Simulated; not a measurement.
The same path of CH3ClO2Si (8 atoms, charge 0, multiplicity 1) was run twice with different band settings. The coordinate that changes most is the dihedral H6–O1–Si2–O3.

Level of theory: RKS PBE0-D4/def2-SVP.

Relaxed end points:

```xyz
8
Properties=species:S:1:pos:R:3
O 0.008 1.173 1.483
Si 0.663 0.004 0.540
O 0.766 0.236 -1.130
C -0.269 -0.710 -0.843
Cl -1.919 -0.079 -1.135
H -0.829 1.535 1.166
H 1.840 -0.547 1.229
H -0.167 -1.669 -1.366
```

```xyz
8
Properties=species:S:1:pos:R:3
O -0.408 1.216 1.274
Si 0.443 0.070 0.468
O 0.683 0.236 -1.191
C -0.305 -0.780 -0.946
Cl -1.941 -0.370 -1.494
H 0.038 1.730 1.953
H 1.620 -0.396 1.234
H -0.037 -1.763 -1.354
```

Common settings: movable images 9; climbing image yes; spring 5.0 eV/Å²; optimiser quadratic models (default); start path through a guess of the saddle point; force threshold 0.03 eV/Å.

| run | iteration limit | end points |
| --- | --- | --- |
| 1 | 59 | relaxed |
| 2 | 60 | as typed, not relaxed |

Question: What does each run give, and how far can it be trusted?

Answer: Run 1: converged after 11 iterations, highest image 0.206 eV above the first end. A vibrational analysis at the climbing image gives one clearly imaginary mode, 244i cm⁻¹: a first-order saddle point.
Run 2: not converged after 60 iterations, highest image 1.837 eV above the first end. The band didn't meet its force threshold, so its energies are provisional: the largest band force was still 1.85 eV/Å, and over the last iterations the top moved between 1.84 and 1.90 eV. Neighbouring images lie up to 2.4 Å apart, so the band is torn or far too coarse. The end points aren't both relaxed to the band's threshold either. Inner images lie below an end point, which means an intermediate or an end that isn't the lowest structure nearby.

Run times: 5 timed runs behind this (1 unconverged or failed) lasted 24 s to 20 min of wall time each (median 76 s), on 2 threads of Intel Xeon Platinum 8259CL (Skylake/Cascade Lake). For example: PBE0-D4/def2-SVP relaxation (2 runs, 8 atoms), 24 to 39 s each; PBE0-D4/def2-SVP vibrational analysis, 76 s; PBE0-D4/def2-SVP path search (8 atoms), 3.9 min. Launch command: `dft run input.yaml --threads 2 --pin off --max-ram 3072MiB --backend cpu --events-out ev --progress --plain --runs-dir out`. This isn't a like-for-like benchmark. The hosts were shared, and the program was a development build.
